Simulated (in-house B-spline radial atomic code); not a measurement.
Response and correlation along the 60-electron series, closed shell [Kr] 4d10 4f14; the second-order energy is extrapolated in partial waves. Computed with a B-spline radial code for spherical atoms: relativistic RPA and second-order many-body perturbation theory on Dirac-Hartree-Fock.

For ions that NIST doesn't list, the configuration is carried over from the isoelectronic series.

```json
{"ion": "Bh47+", "Z": "107", "dipole polarisability (bohr³)": "0.010457", "quadrupole polarisability (bohr⁵)": "0.0013573", "ratio of RPA to uncoupled dipole": "0.95061", "second order correlation energy (Eh)": "-4.3642", "C6 of two such ions (Eh bohr⁶)": "0.0044391"}
{"ion": "Hs48+", "Z": "108", "dipole polarisability (bohr³)": "0.0098589", "quadrupole polarisability (bohr⁵)": "0.0012394", "ratio of RPA to uncoupled dipole": "0.95068", "second order correlation energy (Eh)": "-4.3749", "C6 of two such ions (Eh bohr⁶)": "0.0040729"}
{"ion": "Mt49+", "Z": "109", "dipole polarisability (bohr³)": "?", "quadrupole polarisability (bohr⁵)": "?", "ratio of RPA to uncoupled dipole": "?", "second order correlation energy (Eh)": "?", "C6 of two such ions (Eh bohr⁶)": "?"}
{"ion": "Ds50+", "Z": "110", "dipole polarisability (bohr³)": "?", "quadrupole polarisability (bohr⁵)": "?", "ratio of RPA to uncoupled dipole": "?", "second order correlation energy (Eh)": "?", "C6 of two such ions (Eh bohr⁶)": "?"}
{"ion": "Rg51+", "Z": "111", "dipole polarisability (bohr³)": "0.0083158", "quadrupole polarisability (bohr⁵)": "0.00095372", "ratio of RPA to uncoupled dipole": "0.95089", "second order correlation energy (Eh)": "-4.4098", "C6 of two such ions (Eh bohr⁶)": "0.0031745"}
```

**Question.** Fill in the row of Mt49+.

**Answer.** dipole polarisability (bohr³): 0.0093049; quadrupole polarisability (bohr⁵): 0.0011338; ratio of RPA to uncoupled dipole: 0.95076; second order correlation energy (Eh): -4.386; C6 of two such ions (Eh bohr⁶): 0.0037426.

**Question.** Fill in the row of Ds50+.

**Answer.** dipole polarisability (bohr³): 0.0087918; quadrupole polarisability (bohr⁵): 0.001039; ratio of RPA to uncoupled dipole: 0.95082; second order correlation energy (Eh): -4.3976; C6 of two such ions (Eh bohr⁶): 0.0034443.

**Question.** How fast does the dipole polarisability fall along the series?

**Answer.** From 0.01046 to 0.008316 bohr³; a fit of its logarithm against log Z from Z = 107 to 111 has slope -6.24.

Time and hardware: 5 timed runs behind this took 8.9 to 16 s of wall time each (median 14 s), on one thread (processor not recorded).
